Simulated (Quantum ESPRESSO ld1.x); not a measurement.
Values are calculated unless marked as measured or tabulated.
The mean radii <r> (bohr) of the occupied orbitals of an atom or ion are listed with their occupations. Level of theory: scalar-relativistic Kohn-Sham, LDA (Slater exchange, VWN5 correlation), spin-polarised, spherical densities, point nucleus (ld1.x of Quantum ESPRESSO 7.5).

orbital  occ.      <r>
1s up       1  0.01456
1s down     1  0.01456
2s up       1  0.06119
2s down     1  0.06119
2p up       3  0.05641
2p down     3  0.05641
3s up       1   0.1578
3s down     1   0.1578
3p up       3   0.1611
3p down     3   0.1611
3d up       5   0.1462
3d down     5   0.1462
4s up       1   0.3435
4s down     1   0.3435
4p up       3   0.3682
4p down     3   0.3681
4d up       5   0.3830
4d down     5   0.3827
4f up       7   0.3841
4f down     7   0.3834
5s up       1   0.7124
5s down     1   0.7107
5p up       3   0.7884
5p down     3   0.7875
5d up       4   0.8942
6s up       1    1.328
6s down     1    1.338

Name the element and its charge. Open shells, if any, are filled with parallel spins first.

Answer. Z = 88, radium, charge +14: Ra14+ in [Xe] 4f14 5d4 6s2. The 1s radius gives Z: for a bare nucleus <r> = (2 gamma + 1)/(2Z) with gamma = sqrt(1 - (Z/c)^2), 0.01439 bohr for Z = 88, and screening makes it slightly larger (0.01456 here). The occupations add up to 74, and the charge is Z minus that.

Cost: the calculation behind this took 1.1 s on one thread (processor not recorded).
